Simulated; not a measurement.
Question: These are the eigenvalues of the occupied orbitals of an atom or ion with whole-number occupations (eV). Calculated with a radial shooting solver on a logarithmic mesh with Libxc functionals: scalar-relativistic Kohn-Sham, LDA (Slater exchange, Perdew-Wang correlation), spin-unpolarised, spherical densities, point nucleus.

1s: -162285.7
2s: -32051.81
2p: -25021.37
3s: -8441.535
3p: -6548.927
3d: -5260.035
4s: -2333.977
4p: -1720.876
4d: -1230.009
4f: -749.5933
5s: -581.2327
5p: -381.1210
5d: -208.4264
6s: -111.9996
6p: -64.1092
5f: -50.8590
6d: -27.7123

Which element is it, and in what charge state? The configuration may be excited.

Answer: Z = 105, dubnium, charge +3: Db3+ in [Rn] 5f14 6d2. The list shows which subshells hold electrons but not how many an open one holds; the 1s level, -5963.9 hartree, gives Z - s = 109.2 by -(Z - s)^2/2, which with screening and relativity narrows Z to a few neighbours, and the depths of the outer levels then fix element, charge and occupations together.

Time and hardware: the run behind this took 0.35 s (wall time) on one thread (processor not recorded).
